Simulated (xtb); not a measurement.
Cl$_{2}$Ni (SMILES [Cl][Ni][Cl]), triplet, geometry from GFN2-xTB (such geometries of metal compounds can be far from the true shape).

xtb was given this input:
```
$ xtb mol.xyz --gfn 1 --uhf 2 --json

# file mol.xyz
3

Ni     0.00000000     0.00000000     0.00000000
Cl     0.00000000     0.00000000     1.93482584
Cl    -0.00000000    -0.00000000    -1.93482584
```

Problem. What does this run give for the dipole moment, partial charges in atom order, total energy?

Solution. 
| Item | Value |
|---|---|
| dipole moment | 0.00 D |
| partial charges in atom order | Ni1 0.19, Cl2 -0.10, Cl3 -0.10 |
| total energy | -12.6372 Eh |
